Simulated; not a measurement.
Reaction (ligand exchange at the Al–Br bond): `[CH3][Al]([Br])[Br]` + NH₃ → `[CH3][Al]([NH2])[Br]` + HBr

Calculated with an electronic-structure code (gas phase, PBE0-D4/def2-TZVP geometries, no zero-point term in ΔE). CCSD(T)/CBS adds triple-zeta CCSD(T) − MP2 to the extrapolated MP2 energy (def2 sets, frozen cores). This one scheme is used for every species. Functionals use def2-TZVPP. HSE06 is defined as in plane-wave codes. For Br outer-core shells are correlated without core-valence functions, which leaves a few kJ/mol of doubt a bond. Scalar relativity is left out up to krypton. Each species was taken in one conformer, which may not be the lowest.

```
             level  ΔE (kcal/mol)  difference from CCSD(T)/CBS
       LDA (SPW92)           14.5                         -2.5
           PBE0-D4           17.3                          0.3
          HSE06-D4           17.4                          0.4
      CAM-B3LYP-D4           14.6                         -2.4
           ωB97X-V           16.0                         -1.0
          PBE-QIDH           17.4                          0.4
              BLYP           14.7                         -2.3
              PBE0           17.1                          0.1
           r2SCAN0           17.1                          0.1
             BHLYP           16.1                         -0.9
   CCSD/def2-TZVPP           15.7                         -1.3
CCSD(T)/def2-TZVPP           15.8                         -1.2
     HF/def2-QZVPP           17.3                          0.3
      HF/CBS(def2)           17.3                          0.3
     MP2/CBS(def2)           17.9                          0.9
    CCSD/CBS(def2)           16.9                         -0.1
       CCSD(T)/CBS           17.0                            0
```

Largest T1 diagnostic among the species: 0.008.

From BLYP to BHLYP (50 % exact exchange), in def2-TZVPP and without D4, ΔE moves by +1.4 kcal/mol. Leaving LDA and LC-ωPBE aside and taking each functional with its dispersion term where it has one, the values spread over 2.8 kcal/mol, from CAM-B3LYP-D4 to PBE-QIDH. LDA lies −1.9 kcal/mol from PBE without D4. In def2-TZVPP, CCSD(T) changes the Hartree–Fock value by −1.8 kcal/mol (the triples alone add +0.0 kcal/mol) and MP2 changes it by −0.9 kcal/mol.

CCSD(T)/CBS has its own doubt, a few kJ/mol and more with outer-core shells, so smaller differences from it don't rank the levels.

Wall-clock times of runs on species here (2 to 9 atoms): LC-wPBE/def2-TZVPP single point (2 runs), 0.55 to 0.75 s each on 2 threads; CAM-B3LYP-D4/def2-TZVPP single point (4 runs), 0.53 to 3.2 s each on 2 to 4 threads; HSE06-D4/def2-TZVPP single point (2 runs), 1.8 to 3 s each on 4 threads; PBE0-D4/def2-TZVP relaxation (4 runs), 2.4 to 17 s each on 2 to 4 threads; MP2/def2-QZVPP single point (2 runs), 10 to 16 s each on 4 threads; PBE0-D4/def2-TZVP vibrational analysis (4 runs), 3.5 s to 1.8 min each on 2 to 4 threads. The processor was AMD EPYC 7R13 (where recorded). Some hosts were shared, and the program was a development build.
